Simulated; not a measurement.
Results of a calculation; reference values are marked as such.
Mt I, 109 electrons, occupied as [Rn] 5f14 6d(3/2: 4, 5/2: 3) 7s2 (a chosen configuration; the ground configuration is not known). Level of theory: Dirac Kohn-Sham, PBEsol, spin-unpolarised, spherical densities, point nucleus (a radial shooting solver on a logarithmic mesh with Libxc functionals).

Unscreened Slater integrals over Kohn-Sham orbitals (eV). Large and small components are both included.

integral,value
"F0(6d5/2,6d5/2)",11.875
"F2(6d5/2,6d5/2)",6.1041
"F4(6d5/2,6d5/2)",4.0084
"F0(6d5/2,6d3/2)",12.408
"F2(6d5/2,6d3/2)",6.3818
"G2(6d5/2,6d3/2)",6.3456
"G4(6d5/2,6d3/2)",4.1827
"F0(6d5/2,7s1/2)",10.109
"G2(6d5/2,7s1/2)",3.9685
"F0(6d5/2,6p3/2)",14.088
"F2(6d5/2,6p3/2)",6.6363
"G1(6d5/2,6p3/2)",7.4255
"G3(6d5/2,6p3/2)",4.6254
"F0(6d3/2,6d3/2)",13.020
"F2(6d3/2,6d3/2)",6.7647
"F0(6d3/2,7s1/2)",10.399
"G2(6d3/2,7s1/2)",3.5834
"F0(6d3/2,6p3/2)",15.012
"F2(6d3/2,6p3/2)",7.4253
"G1(6d3/2,6p3/2)",8.7900
"G3(6d3/2,6p3/2)",5.4705
"F0(7s1/2,7s1/2)",9.1479
"F0(7s1/2,6p3/2)",11.180
"G1(7s1/2,6p3/2)",1.5612
"F0(6p3/2,6p3/2)",18.401
"F2(6p3/2,6p3/2)",10.059

The run behind this needed 0.31 s on one thread (processor not recorded).
